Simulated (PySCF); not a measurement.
Input of a run (PBE0-D3(BJ)/def2-SVP geometry optimisation, gas phase, def2 core potentials past Kr (PySCF 2.14.0)), started from GFN2-xTB:
```
{"job": {"xc": "PBE0", "basis": "def2-SVP", "d3": "d3bj", "grid": 1, "maxiter": 30, "shake": 0.03, "kind": "geom"}, "charge": 0, "multiplicity": 1}
Mo     0.038890    -0.069820    -0.707100
C      1.291450    -0.399440     1.130140
F      2.536350    -0.760560     1.190460
C      1.103800     0.998940     1.150490
C     -0.351120     1.349850     1.118610
C     -1.377560     0.408050     1.167800
C     -1.002440    -0.971030     1.148730
C      0.368380    -1.358640     1.145210
H      1.802020     1.731170     1.308180
H     -0.611590     2.413850     1.257640
H     -2.428930     0.691500     1.292080
H     -1.793160    -1.714520     1.244000
H      0.517610    -2.387610     1.223400
C      1.433170    -0.103970    -1.905590
O      2.394710    -0.216070    -2.588470
C     -0.665430     1.396280    -1.923970
O     -1.053780     2.217550    -2.628870
C     -0.887260    -1.212940    -1.926420
O     -1.377880    -2.019130    -2.611720
```

Output (energies in Eh, forces in Eh/bohr):
```
step   0  E = -738.50842931  max force = 0.124117
step   1  E = -738.55031160  max force = 0.020628
step   2  E = -738.55503892  max force = 0.009128
step   3  E = -738.55658777  max force = 0.006196
step   4  E = -738.55700374  max force = 0.002215
step   5  E = -738.55715674  max force = 0.001756
step   6  E = -738.55722622  max force = 0.001439
step   7  E = -738.55725817  max force = 0.001769
step   8  E = -738.55727839  max force = 0.002151
step   9  E = -738.55732761  max force = 0.001889
step  10  E = -738.55736409  max force = 0.000819
step  11  E = -738.55737383  max force = 0.001327
step  12  E = -738.55738746  max force = 0.001331
step  13  E = -738.55740104  max force = 0.001045
step  14  E = -738.55742122  max force = 0.000894
step  15  E = -738.55744561  max force = 0.000744
step  16  E = -738.55747886  max force = 0.001148
step  17  E = -738.55750203  max force = 0.001612
step  18  E = -738.55744839  max force = 0.001969
step  19  E = -738.55749590  max force = 0.001526
step  20  E = -738.55749669  max force = 0.000910
step  21  E = -738.55750961  max force = 0.000830
step  22  E = -738.55751399  max force = 0.000845
step  23  E = -738.55752004  max force = 0.000578
step  24  E = -738.55752240  max force = 0.000311
optimisation converged
```

Problem. Summarise the run.

Solution. The energy falls by 128.9 kJ/mol over 25 energy and gradient evaluations, the largest force component goes from 0.1241 to 3.1e-04 Eh/bohr, and the atoms move by 0.175 Å rms after alignment. The bond that changes most is Mo1–C14 (ends: molybdenum bonded to 9 C; carbon bonded to Mo and O), which lengthens by 0.137 Å. Bonds longer at the end by more than 0.005 Å: 9 of 24; shorter: 10. Among the angles that change most is C7–Mo1–C14, from 149.1° to 137.0°. Among the dihedrals that turn most is C14–Mo1–C5–H10, from 69° to 85°. The energy rose by more than 1e-6 Eh at step 18. The first step brought 85 % of the lowering.

Problem. What are the final bond lengths?

Solution. Mo1–C2 2.330 Å, Mo1–C4 2.347 Å, Mo1–C5 2.305 Å, Mo1–C6 2.342 Å, Mo1–C7 2.308 Å, Mo1–C8 2.350 Å, Mo1–C14 1.976 Å, Mo1–C16 1.972 Å, Mo1–C18 1.974 Å, C2–F3 1.323 Å, C2–C4 1.414 Å, C2–C8 1.410 Å, C4–C5 1.419 Å, C4–H9 1.090 Å, C5–C6 1.419 Å, C5–H10 1.091 Å, C6–C7 1.416 Å, C6–H11 1.090 Å, C7–C8 1.422 Å, C7–H12 1.091 Å, C8–H13 1.090 Å, C14–O15 1.150 Å, C16–O17 1.151 Å, C18–O19 1.151 Å. Numbering counts from 1 in the input's order; the species is `[O+]#[C-]->[Mo]12345(<-[C-]#[O+])(<-[C-]#[O+])<-[cH]6[cH]->1[cH]->2[c]->3(F)[cH]->4[cH]->56` (Mo(C6H5F)(CO)3).

The run used 238 basis functions and 199 SCF cycles in all. On one thread, AMD EPYC 9R45 (x86_64), shared host with 96 logical CPUs at a one-minute load of 19, this took 9.7 min of wall time and 1.6 GiB of memory at its peak.

Whether it is a minimum is left open (no frequencies).
